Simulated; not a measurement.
Species: Fm50+. Configuration: [Kr] 4d10 4f4. Method: scalar-relativistic Kohn-Sham, SCAN, spin-polarised, spherical densities, finite nucleus; open shells are filled with parallel spins first (spin-orbit coupling, left out, can overturn this in heavy ions); meta-GGA in the generalised Kohn-Sham scheme; Fermi nuclear charge, rms radius 5.89 fm (estimated from 0.836 A^(1/3) + 0.57 fm); computed with a radial shooting solver on a logarithmic mesh with Libxc functionals.

Normalised radial functions P(r) = r R(r), r in bohr:

```
   r/bohr * 4s down, o 4d down (the largest magnitude, 2.3, reaches the edge; | marks zero, & curves that meet)
 0.001217                             o    *
 0.001384                             o     *
  0.00156                             o     *
 0.001773                             o     *
 0.002015                             o      *
  0.00229                             o      *
 0.002603                             o      *
 0.002958                             o       *
 0.003336                             o       *
 0.003791                             o       *
 0.004309                             o       *
 0.004897                             o       *
 0.005566                             o       *
 0.006326                             o      *
 0.007132                             o     *
 0.008106                             o     *
 0.009213                             o    *
  0.01047                             |o *
   0.0119                             |&
  0.01342                             *o
  0.01525                           * |o
  0.01733                        *    | o
   0.0197                      *      | o
  0.02239                    *        |  o
  0.02545                   *         |   o
  0.02869                  *          |    o
  0.03261                 *           |     o
  0.03706                  *          |       o
  0.04212                    *        |        o
  0.04788                       *     |          o
  0.05441                            *|            o
  0.06135                             |   *         o
  0.06973                             |        *     o
  0.07925                             |            *  o
  0.09007                             |              o*
   0.1024                             |            o   *
   0.1154                             |         o   *
   0.1312                             |    o   *
   0.1491                           o |*
   0.1695                    *o       |
   0.1926            * o              |
   0.2189     *  o                    |
   0.2468  *  o                       |
   0.2805  * o                        |
   0.3188     o*                      |
   0.3624         o *                 |
   0.4118              o  *           |
   0.4681                   o  *      |
   0.5278                      o  *   |
   0.5998                          o* |
   0.6817                           o*|
   0.7748                            o*
   0.8806                             &
    1.001                             &
    1.128                             &
    1.283                             &
    1.458                             &
```

4s down: eigenvalue -4032.8 eV, 3 radial nodes at r = 0.0132, 0.0560, 0.151 bohr, <r> = 0.268 bohr, 90 % of the charge inside 0.381 bohr. 4d down: eigenvalue -3072.6 eV, 1 radial node at r = 0.145 bohr, <r> = 0.289 bohr, 90 % of the charge inside 0.421 bohr.

Timing: the run behind this took 0.22 s on one thread (processor not recorded).
